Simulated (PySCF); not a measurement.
Order these species by their calculated properties.

Each SMILES stands for a single optimised conformer of the isolated species, non-relativistic unless stated. Electronic properties by PySCF.

The conformers computed, where there is a choice (atom-mapped SMILES and torsion angles):
- `[CH3:1][C:2](=[O:3])[CH2:4][P:5]([SiH3:6])[CH2:7][SiH3:8]`: C1–C2–C4–P5 147°, C2–C4–P5–Si6 61°, C4–P5–C7–Si8 170°
- `[CH2:1]=[CH:2][C@@H:3]1[CH2:4][CH2:5][Si@@H:6]1[CH2:7][CH2:8][CH3:9]`: C1–C2–C3–C4 -136°, C5–Si6–C7–C8 76°, Si6–C7–C8–C9 180°
- `[CH2:1]=[CH:2][C@H:3]1[CH2:4][Si@H:5]([CH2:6][CH2:7][CH3:8])[CH2:9]1`: C1–C2–C3–C4 125°, C4–Si5–C6–C7 72°, Si5–C6–C7–C8 -179°
- `[CH2:1]=[CH:2][C@H:3]1[CH2:4][Si@@H:5]([CH2:6][CH2:7][CH3:8])[CH2:9]1`: C1–C2–C3–C4 122°, C4–Si5–C6–C7 165°, Si5–C6–C7–C8 180°
- `[CH3:1][C:2]#[C:3][SiH2:4][CH2:5][C:6]([CH3:7])([CH3:8])[CH3:9]`: C3–Si4–C5–C6 180°, Si4–C5–C6–C7 -60°
- `[CH3:1][C-:2]([CH3:3])[C:4]1[CH:5]=[CH:6][CH2:7][CH2:8]1`: C1–C2–C4–C5 -9°
- `[CH2:1]=[CH:2][S:3][Si:4]([PH2:5])[CH2:6][CH3:7]`: C1–C2–S3–Si4 -164°, C2–S3–Si4–P5 -36°, S3–Si4–C6–C7 -54°, H–P5–Si4–S3 98°, H–P5–Si4–S3 -170°

The conformers of `F[C@@H]1C[N][SiH2]C1` [doublet state] aren't listed.

Problem. Rank by smallest rotational constant, lowest first (PBE0-D3(BJ)/def2-SVP).
A. `C=C[C@@H]1CC[Si@@H]1CCC`
B. `CC(=O)CP([SiH3])C[SiH3]`
C. `[Se]=[PH]1CC1`
D. `C1C[SiH2]N[SiH2]1`

Solution. B (0.501 GHz), A (0.603 GHz), C (1.689 GHz), D (1.978 GHz).

Problem. By how much do the two ends of that ranking differ?

Solution. By 1.477 GHz, between `C1C[SiH2]N[SiH2]1` and `CC(=O)CP([SiH3])C[SiH3]`.

Problem. Rank by electronic spatial extent ⟨r²⟩ about the centre of nuclear charge, highest first (wB97X-D/def2-SVPD at PBE0-D3(BJ)/def2-SVP geometries).
A. `C(CC)[Si@H]1C[C@H](C1)C=C`
B. `CC#C[SiH2]CC(C)(C)C`
C. `C=C[C@H]1C[Si@H](CCC)C1`
D. `C=C[C@@H]1CC[Si@@H]1CCC`

Solution. B (2501 bohr²), A (2448 bohr²), C (2374 bohr²), D (2046 bohr²).

Problem. Give the two extremes of that set in Å².

Solution. `C=C[C@@H]1CC[Si@@H]1CCC`: 573 Å²; `CC#C[SiH2]CC(C)(C)C`: 700 Å².

Problem. Rank by HOMO–LUMO gap, highest first (wB97X-D/def2-SVPD at PBE0-D3(BJ)/def2-SVP geometries).
A. `CC#C[SiH2]CC(C)(C)C`
B. `C=C[C@H]1C[Si@H](CCC)C1`
C. `C=C[C@H]1C[Si@@H](CCC)C1`
D. `C=C[C@@H]1CC[Si@@H]1CCC`

Solution. A (11.28 eV), B (11.16 eV), C (10.90 eV), D (10.40 eV).

Problem. Rank by isotropic g value, highest first (unrestricted B3LYP/pcH-1, mean-field spin–orbit at GFN2-xTB geometries).
A. `C[C+]1[CH]C=CC1(C)C` [radical]
B. `C=CS[Si](P)CC` [radical]
C. `C[C-](C)[C]1C=CCC1` [radical]
D. `F[C@@H]1C[N][SiH2]C1` [radical]

Solution. B (2.00569), D (2.00554), C (2.00261), A (2.00249).

Problem. By how much do the two ends of that ranking differ?

Solution. By 0.00320, between `C=CS[Si](P)CC` [doublet state] and `C[C+]1[CH]C=CC1(C)C` [charge +1 and doublet state].

Problem. Rank by vertical ionisation energy, lowest first (ΔSCF wB97X-D/def2-SVPD at PBE0-D3(BJ)/def2-SVP geometries).
A. `C=C[C@H]1C[Si@H](CCC)C1`
B. `C(CC)[Si@H]1C[C@H](C1)C=C`
C. `C=C[C@@H]1CC[Si@@H]1CCC`
D. `CC#C[SiH2]CC(C)(C)C`

Solution. C (8.50 eV), B (9.14 eV), A (9.27 eV), D (9.42 eV).

Problem. Rank by lowest singlet excitation, highest first (TDDFT wB97X-D/def2-SVPD at PBE0-D3(BJ)/def2-SVP geometries).
A. `C1[C@H](C[Si@@H]1CCC)C=C`
B. `C=C[C@H]1C[Si@@H](CCC)C1`
C. `CC#C[SiH2]CC(C)(C)C`
D. `C=C[C@@H]1CC[Si@@H]1CCC`

Solution. A (7.14 eV), B (6.97 eV), D (6.43 eV), C (5.97 eV).

Problem. By how much do the two ends of that ranking differ?

Solution. By 1.17 eV, between `C=C[C@H]1C[Si@H](CCC)C1` and `CC#C[SiH2]CC(C)(C)C`.

Time and hardware: 12 timed runs behind this (inputs of 9 to 25 atoms) took 32 s to 12 min of wall time each (median 3 min), on one thread of various AMD EPYC and Arm Neoverse processors (where recorded). Of these: PBE0-D3(BJ)/def2-SVP geometry optimisation (4 runs, 9 to 25 atoms), 32 s to 5.7 min each; TDDFT wB97X-D/def2-SVPD (4 runs, 25 atoms), 3.5 to 12 min each. This isn't a like-for-like benchmark. Some hosts were shared, so the times are rough.
